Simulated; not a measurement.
Consider the ligand exchange at the Sn–O bond: `C[N](C)[Sn]([OH])([N](C)C)[N](C)C` + HCl → `C[N](C)[Sn]([Cl])([N](C)C)[N](C)C` + H₂O.

Gas-phase electronic energies from the program, PBE0-D4/def2-TZVP geometries. CCSD(T)/CBS adds triple-zeta CCSD(T) − MP2 to the extrapolated MP2 energy (def2 sets, frozen cores). This one scheme is used for every species. DFT in def2-TZVPP. Elements past krypton have def2 core potentials. For Sn outer-core shells are correlated without core-valence functions, which leaves a few kJ/mol of doubt a bond. Each species was taken in one conformer, which may not be the lowest.

`C[N](C)[Sn]([OH])([N](C)C)[N](C)C`:

```xyz
30

C     2.848    0.941    0.327
N     1.434    1.152    0.508
C     1.086    1.685    1.801
Sn    0.121    0.026   -0.505
O     0.788   -0.072   -2.361
N    -0.090   -1.876    0.102
C    -0.502   -2.872   -0.861
C     0.839   -2.390    1.080
N    -1.641    0.963   -0.304
C    -1.785    2.300   -0.822
C    -2.864    0.200   -0.330
H     3.277    0.243    1.065
H     3.393    1.890    0.426
H     3.054    0.546   -0.670
H     0.005    1.815    1.884
H     1.416    1.044    2.635
H     1.553    2.669    1.948
H     0.782    0.777   -2.808
H    -1.008   -3.702   -0.349
H     0.337   -3.296   -1.432
H    -1.209   -2.451   -1.581
H     1.146   -1.604    1.775
H     1.751   -2.818    0.632
H     0.364   -3.184    1.672
H    -0.840    2.846   -0.748
H    -2.530    2.857   -0.237
H    -2.114    2.329   -1.874
H    -2.699   -0.795    0.090
H    -3.282    0.081   -1.343
H    -3.632    0.694    0.280
```

HCl:

```xyz
2

Cl   -0.343    0.491   -0.223
H     0.343   -0.491    0.223
```

`C[N](C)[Sn]([Cl])([N](C)C)[N](C)C`:

```xyz
29

C     0.834    1.396    2.105
N     1.525    0.914    0.934
C     2.897    0.544    1.180
Sn    0.489    0.017   -0.520
Cl    1.885   -0.018   -2.398
N    -1.150    1.150   -0.760
C    -0.985    2.558   -1.037
C    -2.297    0.571   -1.416
N     0.041   -1.911   -0.190
C    -0.652   -2.241    1.031
C    -0.239   -2.813   -1.279
H    -0.204    1.643    1.867
H     0.829    0.668    2.933
H     1.316    2.309    2.481
H     2.999   -0.265    1.920
H     3.382    0.222    0.256
H     3.457    1.409    1.560
H    -0.877    2.777   -2.111
H    -0.104    2.951   -0.524
H    -1.858    3.117   -0.674
H    -2.377   -0.494   -1.184
H    -3.217    1.054   -1.062
H    -2.272    0.678   -2.512
H    -0.377   -3.252    1.360
H    -1.750   -2.217    0.932
H    -0.375   -1.554    1.835
H     0.323   -2.527   -2.170
H     0.066   -3.833   -1.010
H    -1.308   -2.853   -1.547
```

H₂O:

Z-matrix (Å, degrees):
```
O
H 1 0.960
H 1 0.960 2 105.1
```

```tsv
level	ΔE (eV)
B97M-V	-0.80
MP2/def2-SVP	-0.77
```

Q: What does CCSD(T)/CBS give? (An estimate is asked.)

A: Computed: -0.83 eV. The listed levels differ from it by 0.03, 0.06 eV.

Largest T1 diagnostic among the species: 0.012.

From r2SCAN to r2SCAN0 (25 % exact exchange), in def2-TZVPP and without D4, ΔE moves by −0.05 eV. The D4 term adds −0.06 eV with B3LYP and −0.03 eV with PBE0; it sums over pairs of atoms, weighted by their polarisabilities, and B3LYP, whose exchange is more repulsive, gets the larger term.

B3LYP here is the variant with VWN-RPA as its local correlation; programs differ in this.

CCSD(T)/CBS has its own doubt, a few kJ/mol and more with outer-core shells, so smaller differences from it don't rank the levels.

Wall-clock times of runs on species here (2 to 30 atoms): PBE0-D4/def2-TZVP vibrational analysis (2 runs), 0.8 to 1.5 s each on 2 threads; PBE0-D4/def2-TZVPP single point (4 runs), 0.2 to 3.3 s each on 2 to 11 threads, plus one NVIDIA H100 GPU for 2 of the runs; B97M-V/def2-TZVPP single point (4 runs), 0.55 to 5 s each on 2 to 11 threads, plus one NVIDIA H100 GPU for 2 of the runs; CCSD(T)/def2-SVP single point (4 runs), 0.1 to 10 s each on 2 to 11 threads, plus one NVIDIA H100 GPU for 2 of the runs; PBE0-D4/def2-TZVP relaxation (4 runs), 0.65 to 37 s each on 2 to 11 threads, plus one NVIDIA H100 GPU for 2 of the runs; CCSD(T)/def2-TZVPP single point (4 runs), 0.25 s to 2.1 min each on 2 to 11 threads, plus one NVIDIA H100 GPU for 2 of the runs. The processor was AMD EPYC 7R13 (where recorded). Some hosts were shared, so the times are rough. The program was a development build.
